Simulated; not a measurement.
Reactions of `CB(S)O[SiH3]`.

Gas-phase electronic energies from the program, PBE0-D4/def2-TZVP geometries. CBS: MP2 limit from def2 TZ/QZ plus the TZ coupled-cluster correction, frozen cores. This one scheme is used for every species. Functionals use def2-TZVPP. Elements past krypton have def2 core potentials. For Ge, In outer-core shells are correlated without core-valence functions, which leaves a few kJ/mol of doubt a bond. Scalar relativity is left out up to krypton. One conformer a species, not always the lowest.

```json
{"reaction": "`CB(S)O[SiH3]` + `S=[CH][GeH3]` → `[SiH3]OBS` + `C[C](=S)[GeH3]`", "ωB97M-V (kJ/mol)": "28", "CCSD/CBS(def2) (kJ/mol)": "27"}
{"reaction": "`CB(S)O[SiH3]` + `C[CH2][GeH2][CH3]` → `C[CH2][GeH2][SiH3]` + `COB(C)S`", "ωB97M-V (kJ/mol)": "144", "CCSD/CBS(def2) (kJ/mol)": "150"}
{"reaction": "`CB(S)O[SiH3]` + `NCCO` → `OCCN[SiH3]` + `CB(O)S`", "ωB97M-V (kJ/mol)": "37", "CCSD/CBS(def2) (kJ/mol)": "42"}
{"reaction": "`CB(S)O[SiH3]` + CH₄ → `CB(C)S` + `O[SiH3]`", "ωB97M-V (kJ/mol)": "122", "CCSD/CBS(def2) (kJ/mol)": "121"}
{"reaction": "`CB(S)O[SiH3]` + H–F → `FB(S)O[SiH3]` + CH₄", "ωB97M-V (kJ/mol)": "-143", "CCSD/CBS(def2) (kJ/mol)": "-136"}
{"reaction": "`CB(S)O[SiH3]` + `C=C1CC1F` → `C=C1CC1(F)[SiH3]` + `CB(O)S`", "ωB97M-V (kJ/mol)": "87", "CCSD/CBS(def2) (kJ/mol)": "93"}
{"reaction": "`CB(S)O[SiH3]` + `C[SiH2]C(N)F` → `CB(N)O[SiH3]` + `C[SiH2]C(F)S`", "ωB97M-V (kJ/mol)": "-42", "CCSD/CBS(def2) (kJ/mol)": "-42"}
{"reaction": "`CB(S)O[SiH3]` + `OB(F)F` → `CB(O)S` + `FB(F)O[SiH3]`", "ωB97M-V (kJ/mol)": "-3", "CCSD/CBS(def2) (kJ/mol)": "-3"}
{"reaction": "`CB(S)O[SiH3]` + `[CH3][In]([F])[F]` → `CB(C)S` + `[F][In]([F])[O][SiH3]`", "ωB97M-V (kJ/mol)": "99", "CCSD/CBS(def2) (kJ/mol)": "93"}
```

(1) Give the CCSD(T)/CBS values in the same order. (Estimate.)

Largest T1 diagnostic: 0.017, for `[F][In]([F])[O][SiH3]`.

Answers

(1) The calculation gave: 26, 147, 41, 121, -134, 89, -42, -2, 92 kJ/mol.

Wall-clock times of runs on species here (2 to 14 atoms): PBE0-D4/def2-TZVPP single point (24 runs), 0.15 to 7.5 s each on 2 to 4 threads, plus one NVIDIA H100 GPU for one of the runs; PBE0-D4/def2-TZVP vibrational analysis (20 runs), 1.2 s to 4.9 min each on 2 to 4 threads. They ran on various AMD EPYC, Arm Neoverse and Intel Xeon processors (where recorded). Some hosts and some GPUs were shared, and the program was a development build.
